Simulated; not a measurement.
`[F][ZnH]` → `[ZnH+]` + F⁻  (heterolysis of the Zn–F bond)

Program: an electronic-structure code. Geometries: PBE0-D4/def2-TZVP. ΔE: electronic, gas phase. CCSD(T)/CBS is the MP2 limit (def2-TZVPP, def2-QZVPP) plus CCSD(T) − MP2 in def2-TZVPP, frozen cores. This one scheme is used for every species, atoms too. Functionals use def2-TZVPP. B3LYP here is the variant with VWN-RPA as its local correlation; programs differ in this. HSE06 is defined as in plane-wave codes. Anions take the def2 sets with diffuse functions and neutrals don't, so finite-basis rows favour the anion. Scalar relativity is left out up to krypton.

`[F][ZnH]`:

Z-matrix (Å, degrees):
```
Zn
F 1 1.750
H 1 1.507 2 180.0
```

`[ZnH+]`:

Cartesian coordinates in Å:
```
Zn -0.042 0.000 -0.766
H 0.042 0.000 0.766
```

| level | ΔE (kJ/mol) |
| --- | --- |
| B97M-V | 976.2 |
| B3LYP-D4 | 950.7 |
| PBE-QIDH | 964.9 |
| revPBE | 930.6 |
| HSE06 | 960.2 |
| CCSD/def2-SVP | 853.9 |
| CCSD(T)/def2-SVP | 846.4 |
| CCSD/def2-QZVPP | 967.3 |

Question: What does CCSD(T)/CBS give? (Best estimate.)

Answer: The calculation gave: +977.6 kJ/mol. The listed levels differ from it by -1.4, -26.9, -12.7, -47.0, -17.4, -123.7, -131.2, -10.3 kJ/mol.

Question: What do rigid-rotor, harmonic-oscillator terms from PBE0-D4/def2-TZVP frequencies (298.15 K, 1 bar) make of the CCSD(T)/CBS value? (Estimate.)

Answer: The calculation gave: ΔZPE = -10.3 kJ/mol, ΔH = +971.9 kJ/mol, ΔS = 110 J/(mol·K), ΔG = +939.3 kJ/mol.

Largest T1 diagnostic among the species: 0.023, so the coupled-cluster value is less sure than usual.

From BLYP to BHLYP (50 % exact exchange), in def2-TZVPP and without D4, ΔE moves by +26.7 kJ/mol. At CCSD(T), def2-SVP lies −131.3 kJ/mol from the extrapolated value and def2-TZVPP −33.0 kJ/mol.

Wall-clock times of runs on species here (2 to 3 atoms): PBE0-D4/def2-TZVPP single point (2 runs), 0.81 to 0.91 s each; B3LYP-D4/def2-TZVPP single point (2 runs), 0.96 to 1.2 s each; B97M-V/def2-TZVPP single point (2 runs), 1.8 to 2.1 s each; PBE0-D4/def2-TZVP relaxation (2 runs), 2.8 to 4.9 s each; PBE0-D4/def2-TZVP vibrational analysis (2 runs), 7.5 to 9.5 s each. They ran on 2 threads of AMD EPYC 7R13. The hosts were shared with other jobs. The program was a development build.
